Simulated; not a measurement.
Br4+, configuration [Ar] 3d10 4s1 4p1 4f1 (not the ground configuration).

Calculated with a radial shooting solver on a logarithmic mesh with Libxc functionals: scalar-relativistic Kohn-Sham, SCAN, spin-polarised, spherical densities, finite nucleus; open shells are filled with parallel spins first; meta-GGA in the generalised Kohn-Sham scheme; Fermi nuclear charge, rms radius 4.1629 fm.

Energy parts (eV):
| part | energy |
|---|---|
| total | -70776.132 |
| kinetic | 72314.742 |
| electron-nucleus | -168759.313 |
| Hartree | 28141.340 |
| exchange-correlation | -2472.901 |

Orbitals (lengths in bohr, moments of r in powers of bohr):
orbital  occ.  eigenvalue (eV)       <r^4>
1s up       1        -13418.04  0.00001564
1s down     1        -13417.74  0.00001564
2s up       1        -1811.681    0.003095
2s down     1        -1811.604    0.003094
2p up       3        -1603.074    0.002252
2p down     3        -1602.874    0.002252
3s up       1        -307.2144      0.1906
3s down     1        -306.9454      0.1889
3p up       3        -240.4185      0.2303
3p down     3        -240.0460      0.2259
3d up       5        -130.5089      0.3739
3d down     5        -129.8398      0.3486
4s up       1         -74.8804       8.765
4p up       1         -58.8196       13.80
4f up       1         -19.7154       199.9

The highest occupied level is 4f up at -19.715 eV. Spin moment in Bohr magnetons: 3.

Empty levels of this run are not shown, since the potential may be unsettled where no density lies.

Cost: the calculation behind this took 0.17 s (wall time) on one thread of Arm Neoverse V2. The host was shared, so the time is rough.
